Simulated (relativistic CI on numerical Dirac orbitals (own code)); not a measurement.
# Calculated levels, Ds43+

Method of calculation: Dirac-Coulomb-Breit CI, KLI orbitals optimised for each configuration, QED by a radiative potential, unscaled Slater integrals (own radial code, finite nucleus).

Configurations in the expansion (outside the closed core [Kr] 4d10): 4f14 5s2 5p5, 4f14 5s 5p6, 4f14 5s2 5p4 5d, 4f14 5s2 5p4 5f, 4f14 5s 5p5 5d, 4f14 5s2 5p4 5g, 4f14 5s 5p5 5f, 4f14 5s2 5p3 5d 5f, 4f14 5s 5p5 5g, 4f14 5s2 5p4 6s, 4f13 5s2 5p6, 4f14 5p6 5d, 4f14 5s 5p4 5d2, 4f14 5s2 5p4 6p, 4f14 5p6 5f, 4f14 5s2 5p3 5f 6s, 4f14 5p6 6s, 4f14 5s 5p4 5d 6s, 4f14 5s2 5p4 6d, 4f14 5s 5p5 6s, 4f13 5s2 5p5 5d, 4f14 5s2 5p3 5f 5g, 4f14 5p6 5g, 4f14 5s 5p4 5d 5g, 4f14 5p5 5d2, 4f14 5p4 5d3, 4f14 5p4 5d2 5f, 4f14 5p4 5d2 5g, 4f14 5s2 5p3 5d 6s, 4f14 5s2 5p2 5d2 6s, 4f14 5s2 5p2 5d 5f 6s, 4f14 5s 5p3 5d2 6s, 4f14 5s2 5p2 5d 5g 6s, 4f14 5s 5p3 5d 5f 6s, 4f14 5s2 5p3 6s2, 4f14 5s2 5p2 5d 6s2, 4f14 5s2 5p2 5f 6s2, 4f14 5s 5p3 5d 6s2, 4f14 5s2 5p2 5g 6s2, 4f14 5s 5p3 5f 6s2. Double excitations out of closed p, d and f shells are left out; levels of such configurations are missing from the list, as are those of other unlisted configurations, and high levels can miss mixing partners. These lack a partner that the ground configuration has and come out too high: 4f14 5s2 5p4 6s, 4f13 5s2 5p6, 4f14 5s2 5p4 6p, 4f14 5s2 5p4 6d, 4f13 5s2 5p5 5d.

The lowest level is 4f14 5s2 5p5 2P°_3/2, with 100 % of that term; Hund's rules for 4f14 5s2 5p5 give 2P° with J = 3/2, in agreement.

| No. | Configuration | Term | J | E (eV) | % | Landé g | jj configuration (%) |
| --- | --- | --- | --- | --- | --- | --- | --- |
| 1 | 4f14 5s2 5p5 | 2P° | 3/2 | 0.000 | 100 | 1.329 | 5p3/2^3 (100) |
| 2 | 4f14 5s2 5p4 5d | 4D | 3/2 | 155.299 | 34 | 1.187 | 5p3/2^2 5d3/2 (99) |
| 3 | 4f14 5s2 5p4 5d | 4D | 5/2 | 158.178 | 36 | 1.175 | 5p3/2^2 5d3/2 (97) |
| 4 | 4f14 5s2 5p4 5d | 4P | 1/2 | 158.466 | 50 | 1.719 | 5p3/2^2 5d3/2 (98) |
| 5 | 4f14 5s2 5p4 5d | 2F | 7/2 | 159.655 | 36 | 1.108 | 5p3/2^2 5d3/2 (99) |
| 6 | 4f14 5s2 5p4 5d | 2D | 3/2 | 167.617 | 66 | 0.831 | 5p3/2^2 5d3/2 (99) |
| 7 | 4f14 5s2 5p4 5d | 2F | 7/2 | 194.558 | 49 | 1.250 | 5p3/2^2 5d5/2 (99) |
| 8 | 4f14 5s2 5p4 5d | 4F | 9/2 | 195.520 | 67 | 1.257 | 5p3/2^2 5d5/2 (100) |
| 9 | 4f14 5s2 5p4 5d | 2P | 1/2 | 199.389 | 59 | 1.184 | 5p3/2^2 5d5/2 (98) |
| 10 | 4f14 5s2 5p4 5d | 2D | 5/2 | 206.886 | 55 | 1.211 | 5p3/2^2 5d5/2 (100) |
| 11 | 4f14 5s2 5p4 5d | 2P | 3/2 | 212.459 | 43 | 1.209 | 5p3/2^2 5d5/2 (98) |
| 12 | 4f14 5s2 5p4 5d | 2D | 5/2 | 216.155 | 61 | 1.187 | 5p3/2^2 5d5/2 (97) |
| 13 | 4f14 5s2 5p5 | 2P° | 1/2 | 231.222 | 100 | 0.658 | 5p1/2 5p3/2^4 (100) |
| 14 | 4f14 5s 5p6 | 2S | 1/2 | 343.235 | 91 | 1.998 | 5s (91) |
| 15 | 4f14 5s2 5p4 5d | 4D | 1/2 | 382.379 | 81 | 0.178 | 5p1/2 5p3/2^3 5d3/2 (98) |
| 16 | 4f14 5s2 5p4 5d | 4F | 3/2 | 386.683 | 34 | 0.930 | 5p1/2 5p3/2^3 5d3/2 (97) |
| 17 | 4f14 5s2 5p4 5d | 4F | 5/2 | 389.521 | 49 | 0.985 | 5p1/2 5p3/2^3 5d3/2 (99) |
| 18 | 4f14 5s2 5p4 5d | 2G | 7/2 | 390.544 | 59 | 1.006 | 5p1/2 5p3/2^3 5d3/2 (99) |
| 19 | 4f14 5s2 5p4 5f | 2F° | 5/2 | 402.216 | 41 | 1.000 | 5p3/2^2 5f5/2 (99) |
| 20 | 4f14 5s2 5p4 5d | 2D | 5/2 | 403.338 | 45 | 1.131 | 5p1/2 5p3/2^3 5d3/2 (98) |
| 21 | 4f14 5s2 5p4 5f | 2D° | 3/2 | 403.669 | 39 | 0.862 | 5p3/2^2 5f5/2 (97) |
| 22 | 4f14 5s2 5p4 5d | 2S | 1/2 | 403.680 | 33 | 1.779 | 5p1/2 5p3/2^3 5d3/2 (92) |
| 23 | 4f14 5s2 5p4 5d | 2P | 3/2 | 403.933 | 40 | 1.222 | 5p1/2 5p3/2^3 5d3/2 (97) |
| 24 | 4f14 5s2 5p4 5f | 4F° | 7/2 | 405.119 | 41 | 1.111 | 5p3/2^2 5f5/2 (89) |
| 25 | 4f14 5s2 5p4 5f | 4D° | 1/2 | 406.291 | 66 | 0.217 | 5p3/2^2 5f5/2 (99) |
| 26 | 4f14 5s2 5p4 5f | 2G° | 9/2 | 407.073 | 35 | 1.079 | 5p3/2^2 5f5/2 (98) |
| 27 | 4f14 5s2 5p4 5f | 2F° | 5/2 | 414.120 | 58 | 0.937 | 5p3/2^2 5f5/2 (86) |
| 28 | 4f14 5s2 5p4 5f | 2G° | 9/2 | 414.447 | 51 | 1.189 | 5p3/2^2 5f7/2 (98) |
| 29 | 4f14 5s2 5p4 5f | 4G° | 11/2 | 415.549 | 67 | 1.209 | 5p3/2^2 5f7/2 (100) |
| 30 | 4f14 5s2 5p4 5f | 2D° | 3/2 | 418.999 | 46 | 1.041 | 5p3/2^2 5f7/2 (97) |
| 31 | 4f14 5s2 5p4 5f | 2F° | 7/2 | 422.902 | 58 | 1.116 | 5p3/2^2 5f7/2 (90) |
| 32 | 4f14 5s2 5p4 5d | 4D | 7/2 | 423.453 | 46 | 1.306 | 5p1/2 5p3/2^3 5d5/2 (99) |
| 33 | 4f14 5s2 5p4 5f | 2D° | 5/2 | 424.659 | 47 | 1.056 | 5p3/2^2 5f7/2 (86) |
| 34 | 4f14 5s2 5p4 5f | 2F° | 7/2 | 426.394 | 64 | 1.144 | 5p3/2^2 5f7/2 (99) |
| 35 | 4f14 5s2 5p4 5d | 2P | 3/2 | 426.550 | 50 | 1.298 | 5p1/2 5p3/2^3 5d5/2 (99) |
| 36 | 4f14 5s2 5p4 5d | 2F | 5/2 | 428.173 | 46 | 1.127 | 5p1/2 5p3/2^3 5d5/2 (99) |
| 37 | 4f14 5s2 5p4 5d | 2G | 9/2 | 428.465 | 67 | 1.179 | 5p1/2 5p3/2^3 5d5/2 (99) |
| 38 | 4f14 5s2 5p4 5d | 2D | 5/2 | 430.694 | 51 | 1.271 | 5p1/2 5p3/2^3 5d5/2 (99) |
| 39 | 4f14 5s2 5p4 5d | 2F | 7/2 | 433.927 | 73 | 1.150 | 5p1/2 5p3/2^3 5d5/2 (99) |
| 40 | 4f14 5s2 5p4 5d | 2D | 3/2 | 448.814 | 65 | 0.882 | 5p1/2 5p3/2^3 5d5/2 (96) |
| 41 | 4f14 5s2 5p4 5d | 2P | 1/2 | 452.453 | 65 | 1.117 | 5p1/2 5p3/2^3 5d5/2 (95) |
| 42 | 4f14 5s2 5p4 6s | 4P | 5/2 | 496.491 | 68 | 1.467 | 5p3/2^2 6s (99) |
| 43 | 4f14 5s 5p5 5d | 4P° | 1/2 | 498.072 | 90 | 2.402 | 5s 5p3/2^3 5d3/2 (99) |
| 44 | 4f14 5s2 5p4 6s | 2P | 3/2 | 499.268 | 56 | 1.200 | 5p3/2^2 6s (99) |
| 45 | 4f14 5s 5p5 5d | 4P° | 3/2 | 502.943 | 55 | 1.449 | 5s 5p3/2^3 5d3/2 (96) |
| 46 | 4f14 5s2 5p4 6s | 2S | 1/2 | 505.485 | 65 | 2.002 | 5p3/2^2 6s (99) |
| 47 | 4f14 5s 5p5 5d | 4D° | 5/2 | 506.322 | 43 | 1.236 | 5s 5p3/2^3 5d3/2 (98) |
| 48 | 4f14 5s 5p5 5d | 4F° | 7/2 | 506.941 | 47 | 1.207 | 5s 5p3/2^3 5d3/2 (98) |
| 49 | 4f14 5s 5p5 5d | 2P° | 1/2 | 517.256 | 70 | 0.471 | 5s 5p3/2^3 5d3/2 (98) |
| 50 | 4f14 5s 5p5 5d | 2F° | 5/2 | 518.407 | 62 | 0.976 | 5s 5p3/2^3 5d3/2 (98) |
| 51 | 4f14 5s 5p5 5d | 2D° | 3/2 | 518.811 | 52 | 0.895 | 5s 5p3/2^3 5d3/2 (96) |
| 52 | 4f14 5s 5p5 5d | 4F° | 9/2 | 538.281 | 99 | 1.327 | 5s 5p3/2^3 5d5/2 (99) |
| 53 | 4f14 5s 5p5 5d | 2D° | 5/2 | 543.775 | 49 | 1.333 | 5s 5p3/2^3 5d5/2 (98) |
| 54 | 4f14 5s 5p5 5d | 4D° | 7/2 | 546.056 | 60 | 1.314 | 5s 5p3/2^3 5d5/2 (98) |
| 55 | 4f14 5s 5p5 5d | 2D° | 3/2 | 550.752 | 51 | 1.056 | 5s 5p3/2^3 5d5/2 (96) |
| 56 | 4f14 5s2 5p4 6p | 4P° | 3/2 | 553.608 | 31 | 1.464 | 5p3/2^2 6p1/2 (98) |
| 57 | 4f14 5s2 5p4 6p | 2D° | 5/2 | 554.324 | 36 | 1.201 | 5p3/2^2 6p1/2 (98) |
| 58 | 4f14 5s 5p5 5d | 2F° | 7/2 | 555.572 | 73 | 1.181 | 5s 5p3/2^3 5d5/2 (99) |
| 59 | 4f14 5s2 5p3 5d 5f | 4I | 9/2 | 555.626 | 30 | 0.901 | 5p3/2 5d3/2 5f5/2 (98) |
| 60 | 4f14 5s2 5p3 5d 5f | 4H | 7/2 | 557.343 | 32 | 0.870 | 5p3/2 5d3/2 5f5/2 (98) |
| 61 | 4f14 5s 5p5 5d | 2D° | 5/2 | 559.641 | 57 | 1.132 | 5s 5p3/2^3 5d5/2 (97) |
| 62 | 4f14 5s2 5p3 5d 5f | 4G | 5/2 | 560.726 | 50 | 0.608 | 5p3/2 5d3/2 5f5/2 (99) |
| 63 | 4f14 5s2 5p3 5d 5f | 2I | 11/2 | 561.470 | 23 | 1.002 | 5p3/2 5d3/2 5f5/2 (92) |
| 64 | 4f14 5s2 5p3 5d 5f | 4F | 3/2 | 562.083 | 26 | 0.917 | 5p3/2 5d3/2 5f5/2 (97) |
| 65 | 4f14 5s2 5p4 6p | 2P° | 1/2 | 562.095 | 72 | 0.663 | 5p3/2^2 6p1/2 (98) |
| 66 | 4f14 5s2 5p3 5d 5f | 4D | 1/2 | 562.293 | 44 | 0.327 | 5p3/2 5d3/2 5f5/2 (98) |
| 67 | 4f14 5s2 5p3 5d 5f | 2F | 5/2 | 562.614 | 22 | 1.011 | 5p3/2 5d3/2 5f5/2 (96) |
| 68 | 4f14 5s2 5p3 5d 5f | 2G | 7/2 | 564.385 | 21 | 1.034 | 5p3/2 5d3/2 5f5/2 (93) |
| 69 | 4f14 5s 5p5 5d | 2P° | 1/2 | 566.899 | 71 | 0.641 | 5s 5p3/2^3 5d5/2 (95) |
| 70 | 4f14 5s2 5p3 5d 5f | 4G | 7/2 | 569.262 | 25 | 0.960 | 5p3/2 5d3/2 5f5/2 (86) |

Energies count from the lowest computed level; ° marks odd parity. Filled j subshells are mostly left out of the jj labels.

The mean weight of the leading LS term, summed over parents, in these 70 levels is 53 %, and that of the leading jj configuration (from the same eigenvectors) 97 %, so jj coupling describes them better and the LS labels are nominal.

At this charge energies of transitions that change n are usually good to better than 1 %, and those within a shell (Δn = 0) to a few per cent.

LS names give the leading component of a level, which can be under half, so a name can repeat, a term be missing and a line seem to break the LS rules.

Timing: the run behind this took 8.5 s (wall time) on one thread of AMD EPYC 9R14 (Zen 4). The host was shared with other jobs.
